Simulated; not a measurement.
Program: an electronic-structure code. Geometries: PBE0-D4/def2-TZVP. ΔE: electronic, gas phase. CCSD(T)/CBS is the MP2 limit (def2-TZVPP, def2-QZVPP) plus CCSD(T) − MP2 in def2-TZVPP, frozen cores. This one scheme is used for every species. Functionals use def2-TZVPP. For Ge outer-core shells are correlated without core-valence functions, which leaves a few kJ/mol of doubt a bond. Scalar relativity is left out up to krypton. Each species was taken in one conformer, which may not be the lowest.

Consider the formal exchange of groups at the Si–F bond: `F[SiH2][CH2][GeH3]` + CH₄ → `C[SiH2][CH2][GeH3]` + H–F.

CCSD(T)/CBS gives +1.47 eV.

(1) Another level gave +1.54 eV. Which?
A. B2PLYP/def2-TZVPP
B. PBE-D4/def2-TZVPP
C. PBE0/def2-TZVPP
D. SCS-MP2/def2-TZVPP

Largest T1 diagnostic among the species: 0.011.

Results:

(1) D. SCS-MP2/def2-TZVPP 1.54, PBE-D4 1.39, PBE0 1.45, B2PLYP 1.59 eV.

The D4 term adds −0.10 eV with B3LYP and −0.05 eV with PBE0; it sums over pairs of atoms, weighted by their polarisabilities, and B3LYP, whose exchange is more repulsive, gets the larger term. In def2-TZVPP, CCSD(T) changes the Hartree–Fock value by −0.28 eV (the triples alone add −0.03 eV) and MP2 changes it by −0.28 eV.

B3LYP here is the variant with VWN-RPA as its local correlation; programs differ in this.

CCSD(T)/CBS has its own doubt, a few kJ/mol and more with outer-core shells, so smaller differences from it don't rank the levels.

Wall times of runs on species here (2 to 14 atoms): PBE0-D4/def2-TZVPP single point (4 runs), 0.15 to 2.7 s each on 2 to 4 threads, plus one NVIDIA H100 GPU for one of the runs; MP2/def2-QZVPP single point (2 runs), 7.5 to 21 s each on 2 to 4 threads, plus one NVIDIA H100 GPU for one of the runs. The processor was AMD EPYC 7R13 (where recorded). Some hosts and some GPUs were shared with other jobs. The program was a development build.
